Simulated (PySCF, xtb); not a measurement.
In(H)(F)2(HOMe) (CH5F2InO), SMILES CO.[F][InH][F] (of its parts, which are bonded in the computed structure), neutral, multiplicity 1.

Harmonic wavenumbers (cm⁻¹) from GFN2-xTB (xtb) at its own minimum, in rising order: 56, 97, 107, 119, 157, 169, 226, 308, 338, 343, 383, 572, 1029, 1054, 1132, 1275, 1406, 1455, 1463, 1750, 2963, 2968, 3021, 3404.

Problem. What does PBE-D3(BJ)/def2-SVP in PySCF give at its own minimum? (An estimate is asked for; the answer gives what the named calculation found.)

Solution. 113, 118, 134, 153, 178, 234, 292, 390, 408, 529, 571, 900, 1016, 1104, 1144, 1345, 1410, 1416, 1442, 1827, 2968, 3070, 3088, 3253. Paired by order, the mean absolute difference is 73 cm⁻¹ and the zero-point energies are 36.9 and 38.7 kcal/mol.
